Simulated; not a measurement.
Consider the substitution at a C–C bond: `CC1(O)C[SiH2]1` + `COCCO` → `COCCOC` + `OC1C[SiH2]1`.

Computed with an electronic-structure code on PBE0-D4/def2-TZVP structures; ΔE is electronic, products minus reactants. CCSD(T)/CBS adds triple-zeta CCSD(T) − MP2 to the extrapolated MP2 energy (def2 sets, frozen cores). DFT in def2-TZVPP. One conformer a species, not always the lowest.

| level | ΔE (eV) |
| --- | --- |
| ωB97M-V | 0.69 |
| MP2/CBS(def2) | 0.80 |

(1) What does CCSD(T)/CBS give? (Estimate.)

Largest T1 diagnostic among the species: 0.012.

Results:

(1) The calculation gave: +0.74 eV. The listed levels differ from it by -0.05, 0.06 eV.

In def2-TZVPP, CCSD(T) changes the Hartree–Fock value by +0.14 eV (the triples alone add +0.02 eV) and MP2 changes it by +0.21 eV.

CCSD(T)/CBS has its own doubt, a few kJ/mol and more with outer-core shells, so smaller differences from it don't rank the levels.

Wall-clock times of runs on species here: PBE0-D4/def2-TZVP vibrational analysis (3 runs), 85 s to 2.2 min each. They ran on 2 to 4 threads of AMD EPYC 7R13 or Intel Xeon 6975P-C (where recorded), plus one NVIDIA H100 GPU for one of the runs. Some shared hosts and GPUs; development build.
